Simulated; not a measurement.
The numbers below are computed, except where a source is named.
Species: the radium ion Ra3+. Configuration: [Hg] 6p4 5f1 (not the ground configuration). Level of theory: scalar-relativistic Kohn-Sham, PW91, spin-polarised, spherical densities, finite nucleus; open shells are filled with parallel spins first (spin-orbit coupling, left out, can overturn this in heavy ions); Fermi nuclear charge, rms radius 5.7211 fm (a radial shooting solver on a logarithmic mesh with Libxc functionals). Some entries of the table are withheld. Estimate them.

orbital  occ.  eigenvalue (eV)  r(max) (bohr)
1s up       1        -104152.4       0.008785
1s down     1        -104152.3       0.008785
2s up       1        -19163.13        0.05166
2s down     1        -19163.10        0.05166
2p up       3        -16160.17        0.04363
2p down     3        -16160.12        0.04363
3s up       1        -4771.692         0.1459
3s down     1        -4771.609         0.1459
3p up       3        -3927.576         0.1476
3p down     3        -3927.488         0.1476
3d up       5        -3142.284         0.1204
3d down     5        -3142.208         0.1204
4s up       1        -1188.586         0.3259
4s down     1        -1188.489         0.3260
4p up       3        -912.2304         0.3463
4p down     3        -912.1350         0.3463
4d up       5        -616.3318         0.3502
4d down     5        -616.2281         0.3502
4f up       7        -296.5060         0.3079
4f down     7        -296.3810         0.3080
5s up       1        -266.0118         0.6886
5s down     1        -265.6760         0.6886
5p up       3        -183.4753         0.7651
5p down     3        -183.0642         0.7650
5d up       5         -93.1530         0.8816
5d down     5         -92.4822         0.8805
6s up       1         -59.0015          1.515
6s down     1         -57.0137          1.505
6p up       3         -39.8945          1.806
6p down     1         -37.7319          1.799
6d up       0              (1)            (2)
7s up       0         -20.3567            (3)
7s down     0         -19.3715            (4)
6d down     0              (5)            (6)
5f up       1         -19.0598          1.397
5f down     0         -17.3805          1.354

Answer. 
(1) 6d up eigenvalue (eV): -20.8993
(2) 6d up r(max) (bohr): 2.470
(3) 7s up r(max) (bohr): 3.382
(4) 7s down r(max) (bohr): 3.446
(5) 6d down eigenvalue (eV): -19.2941
(6) 6d down r(max) (bohr): 2.532

Timing: the calculation behind this needed 0.25 s (wall time) on one thread (processor not recorded).
